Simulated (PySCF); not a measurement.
CH₅AlO₂Se. Atoms are numbered in the order given.

```xyz
10

Al     0.5315    -0.4293     0.0459
O      2.0070    -0.4837     0.8867
H      2.6798    -1.1678     0.8560
O     -0.0435    -1.5947    -1.0254
C      0.1840    -2.8152    -1.6539
H      0.1984    -2.6915    -2.7520
H      1.1453    -3.2786    -1.3574
H     -0.6205    -3.5334    -1.4127
Se    -0.8035     1.4064     0.4048
H      0.1944     1.9533     1.3388
```
Charge 0, spin multiplicity 1.

The structure is a stationary point at r2SCAN-D4/def2-SVP. One conformer was computed; it need not be the lowest.

All values below come from M06-2X/def2-TZVP (PySCF).

ESP charges are fitted to the potential on shells at 1.4 to 2.0 van der Waals radii. Atomic charges (e):

```json
[
 {"atom": "Al1", "IAO": "1.16", "meta-Löwdin": "1.06", "ESP fit": "0.81", "Mulliken": "?"},
 {"atom": "O2", "IAO": "-0.85", "meta-Löwdin": "-0.80", "ESP fit": "-0.82", "Mulliken": "-0.57"},
 {"atom": "H3", "IAO": "0.37", "meta-Löwdin": "0.35", "ESP fit": "0.46", "Mulliken": "?"},
 {"atom": "O4", "IAO": "-0.69", "meta-Löwdin": "-0.65", "ESP fit": "-0.34", "Mulliken": "-0.33"},
 {"atom": "C5", "IAO": "-0.16", "meta-Löwdin": "-0.08", "ESP fit": "-0.20", "Mulliken": "?"},
 {"atom": "H6", "IAO": "0.14", "meta-Löwdin": "0.11", "ESP fit": "0.10", "Mulliken": "0.13"},
 {"atom": "H7", "IAO": "0.11", "meta-Löwdin": "0.09", "ESP fit": "0.09", "Mulliken": "0.11"},
 {"atom": "H8", "IAO": "0.14", "meta-Löwdin": "0.11", "ESP fit": "0.10", "Mulliken": "0.13"},
 {"atom": "Se9", "IAO": "-0.29", "meta-Löwdin": "-0.27", "ESP fit": "-0.36", "Mulliken": "-0.33"},
 {"atom": "H10", "IAO": "0.07", "meta-Löwdin": "0.08", "ESP fit": "0.17", "Mulliken": "?"}
]
```

Question: Complete the blanks. (An estimate is asked for; the answer gives what the named calculation found.)

Answer: 
- Al1, Mulliken: 0.61
- H3, Mulliken: 0.33
- C5, Mulliken: -0.23
- H10, Mulliken: 0.15
